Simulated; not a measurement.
Values are calculated unless marked as measured or tabulated.
Am V, 91 electrons, occupied as [Rn] 5f5 (the NIST ground configuration).

Level of theory: scalar-relativistic Kohn-Sham, r2SCAN, spin-polarised, spherical densities, finite nucleus; open shells are filled with parallel spins first (spin-orbit coupling, left out, can overturn this in heavy ions); meta-GGA in the generalised Kohn-Sham scheme; Fermi nuclear charge, rms radius 5.9048 fm (a radial shooting solver on a logarithmic mesh with Libxc functionals).

Energy parts (eV):
part                       energy
total                  -826328.69
kinetic                 984016.93
electron-nucleus      -2098961.75
Hartree                 302199.79
exchange-correlation    -13583.66

Orbitals (lengths in bohr, moments of r in powers of bohr; <r^-3> diverges for s and p1/2; r(max) is where P^2 peaks; r(90%) holds 90 % of the orbital's charge):
orbital  occ.  eigenvalue (eV)  r(90%)    r(max)  <r^-3>
1s down     1        -125582.8  0.0242  0.007661       -
1s up       1        -125582.8  0.0242  0.007661       -
2s down     1        -23847.55  0.0854   0.04594       -
2s up       1        -23847.54  0.0854   0.04594       -
2p down     3        -19600.66  0.0840   0.03961   54530
2p up       3        -19600.66  0.0840   0.03961   54530
3s up       1        -6132.737   0.207    0.1302       -
3s down     1        -6131.860   0.207    0.1302       -
3p up       3        -4958.885   0.218    0.1338   13420
3p down     3        -4957.967   0.218    0.1338   13430
3d up       5        -3985.088   0.206    0.1097    1443
3d down     5        -3984.393   0.206    0.1097    1443
4s up       1        -1633.500   0.434    0.2896       -
4s down     1        -1633.092   0.434    0.2896       -
4p up       3        -1249.135   0.474    0.3107    3592
4p down     3        -1248.875   0.474    0.3108    3589
4d up       5        -876.9951   0.503    0.3136   354.9
4d down     5        -876.6679   0.503    0.3136   354.6
4f up       7        -489.8218   0.515    0.2713   80.24
4f down     7        -489.1011   0.515    0.2714   80.20
5s up       1        -403.5868   0.886    0.5985       -
5s down     1        -401.0680   0.883    0.5970       -
5p up       3        -283.5764    1.00    0.6654   867.9
5p down     3        -280.0477    1.00    0.6633   880.2
5d up       5        -159.7088    1.19    0.7461   71.72
5d down     5        -155.3605    1.19    0.7435   72.81
6s up       1         -94.7285    1.91     1.252       -
6s down     1         -91.2388    1.94     1.260       -
6p up       3         -63.7549    2.30     1.478   159.9
6p down     3         -61.3653    2.34     1.493   150.2
5f up       5         -46.1140    1.83    0.9336   8.677
5f down     0         -41.7813    1.88    0.9329   8.502

The highest occupied level is 5f up at -46.114 eV. Spin moment in Bohr magnetons: 5. The density falls to 0.001 e/bohr^3 at r = 3.30 bohr. The electron density at the nucleus is 8.749e+06 e/bohr^3 (large components only). The spin density at the nucleus is -7.6 e/bohr^3 (1s 0.1, 2s -1.3, 3s -25.6, 4s 32.9, 5s -107.2, 6s 93.5). Summed over all electrons, <r^2> = 46.47 bohr^2, which gives a Langevin (diamagnetic) susceptibility term of -36.8 x 10^-6 cm^3/mol. For comparison, the ionisation energy in NIST's Atomic Spectra Database is 50 eV (theoretical). In exact Kohn-Sham theory the highest level is minus the ionisation energy, but local and semilocal functionals leave it too shallow, through self-interaction and a potential that decays too fast; potentials with the right tail come closer.

Time and hardware: the run behind this took 0.28 s of wall time on one thread (processor not recorded).
